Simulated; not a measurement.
The numbers below are computed, except where a source is named.
Neutral hassium inside a hard spherical wall (all orbitals vanish at R), configuration held at [Rn] 5f14 6d6 7s2 and not refilled when levels cross. Level of theory: scalar-relativistic Kohn-Sham, LDA (Slater exchange, VWN5 correlation), spin-polarised, spherical densities, finite nucleus; open shells are filled with parallel spins first (spin-orbit coupling, left out, can overturn this in heavy ions); Fermi nuclear charge, rms radius 5.97 fm (estimated from 0.836 A^(1/3) + 0.57 fm) (a radial shooting solver on a logarithmic mesh with Libxc functionals). Eigenvalues in eV for spin up, with the zero of energy where the potential of the charges vanishes at infinity; a dash marks a level that is unbound or too diffuse for the functional's potential to be trusted. A positive occupied level is held by the wall or, in an anion where self-interaction has pushed it up, behind a barrier. The pressure on the wall is -dE/dV.

R (bohr)  E (hartree)  kinetic (hartree)    e(6p)    e(5f)   e(7s)   e(6d)  e(7p, empty)  e(7d, empty)  pressure (GPa)
free      -42505.2083          54565.060  -48.001  -43.102  -8.497  -6.114        -1.402             -               0
20        -42505.2083          54565.060  -48.001  -43.102  -8.497  -6.114        -1.402         0.926        < 0.0001
15        -42505.2083          54565.060  -48.001  -43.102  -8.497  -6.114        -1.399         1.438        < 0.0001
10        -42505.2081          54565.061  -47.990  -43.090  -8.489  -6.104        -1.304         2.932         0.00379
7         -42505.2007          54565.132  -47.673  -42.764  -8.235  -5.824        -0.447         6.731           0.503
6         -42505.1776          54565.310  -47.057  -42.120  -7.707  -5.279         0.791        10.254            2.80
4         -42504.6483          54568.162  -41.117  -35.615  -0.960   0.420        13.032        34.266             125
3.5       -42503.9797          54571.252  -36.920  -30.816   5.480   5.036        23.679        51.435             380
2.5       -42497.7873          54597.748  -16.142   -7.185  50.390  32.109        90.011        141.96            5670
2         -42482.5379          54658.940   17.637   26.016  135.19  78.699        200.86        276.74           32400
1.5       -42416.3364          54901.254   134.13   113.62  409.26  232.57        529.26        647.03          283000

Cost: 11 timed runs behind this needed 0.25 to 0.3 s of wall time each (median 0.26 s), on one thread (processor not recorded).
